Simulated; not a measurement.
B₂C₂. Total charge 0; triplet. Geometry PBE0-D4/def2-TZVP; atoms count from 1.

Cartesian coordinates in Å:
```
B 0.2910 0.8647 0.8908
B -0.2910 -0.8647 -0.8908
C -0.7001 0.2385 -0.0029
C 0.7001 -0.2385 0.0028
```

The structure comes from a short search, and lower isomers may exist.

Estimate the Mulliken populations from the PBE0/def2-TZVP orbitals of the program.


```json
{"atom": "B1", "charge (e)": "0.00", "spin (α − β)": "0.89"}
{"atom": "B2", "charge (e)": "0.00", "spin (α − β)": "0.89"}
{"atom": "C3", "charge (e)": "0.00", "spin (α − β)": "0.11"}
{"atom": "C4", "charge (e)": "0.00", "spin (α − β)": "0.11"}
```
Mulliken values and Mayer orders depend strongly on the basis.

Where does the spin sit?

Summed by element: B 1.77, C 0.23, of 2 unpaired in all. Largest on single atoms: B1 0.89, B2 0.89, C3 0.11.

And the Mayer bond orders between bonded heavy atoms (over 0.3)?

B1–C3 1.21 (1.47 Å); B1–C4 1.21 (1.47 Å); B2–C3 1.21 (1.47 Å); B2–C4 1.21 (1.47 Å); C3–C4 1.00 (1.48 Å).
